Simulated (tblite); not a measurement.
Compound: C5H7NOS.
Bonds: C1–C2, C2–O3, O3–C4, C4–C5 (aromatic), C5–C6 (aromatic), C6–S7 (aromatic), S7–N8 (aromatic), C4–N8 (aromatic). Hydrogens: H9, H10, H11 on C1; H12, H13 on C2; H14 on C5; H15 on C6.

Computed with GFN2-xTB (tblite), gas phase: nudged elastic band of 9 images (0 to 8), spring 0.2 eV/Å², climbing image at the end, force threshold 0.05 eV/Å. The top image wasn't refined or checked by frequencies; at this threshold it can lie a kcal/mol or more above the true saddle point of the method.

The band describes a rotation about C4–O3 (aromatic carbon bearing oxygen, aryl ether oxygen), followed by the dihedral C5–C4–O3–C2, from the optimised start (179°) to a second optimised geometry at -8°.

**Question.** Give the energy profile along the converged band.

**Answer.** 
```csv
image,dihedral (°),E (kJ/mol),C4–O3 (Å),C5···C2 (Å),largest true force (eV/Å)
0,179,0.00,1.334,3.68,0.01
1,-163,4.36,1.336,3.67,0.05
2,-143,14.53,1.341,3.61,0.07
3,-120,25.04,1.348,3.48,0.05
4,-95,31.81,1.354,3.29,0.03
5,-71,31.44,1.352,3.11,0.03
6,-50,27.94,1.347,3.00,0.03
7,-31,23.92,1.344,2.94,0.03
8,-8,21.27,1.341,2.90,0.01
```

Barriers of this band. The top is image 4 at -95°: 31.81 kJ/mol forward and 10.54 kJ/mol back; the end lies 21.27 kJ/mol above the start. The central bond is 0.020 Å longer at the top than at the start.

**Question.** What rate follows at 250 K for crossing this barrier forward?

**Answer.** Taking the electronic barrier for the free energy of activation (no zero-point or entropy terms, transmission 1), rate = (kT/h)·exp(−ΔE/kT) ≈ 1 × 10^6 s⁻¹, whose inverse is 9 × 10^-7 s. An error of 1 kcal/mol in the barrier changes this by a factor of 7, and the method and the loose band can each miss by that much or more.

**Question.** How would the two end points share their population at 250 K, from these energies alone?

**Answer.** exp(−ΔE/kT) with ΔE = 0.220 eV gives 3.7e-05 for the higher one (end) against 1 for the lower, without vibrational, rotational or degeneracy terms.

**Question.** How long is the path, and how are the images spaced?

**Answer.** Cartesian distances between aligned neighbours (all atoms, Å): 0.91, 0.91, 0.91, 0.95, 0.90, 0.94, 0.94, 0.90; the sum is 7.35 Å, and the top lies 50 % of the way along.

The cost below is that of the whole band run. On Intel Xeon Platinum 8488C, one thread, shared host with 192 logical CPUs at a one-minute load of 93, this took 3.0 s and 0.19 GiB of memory at its peak.
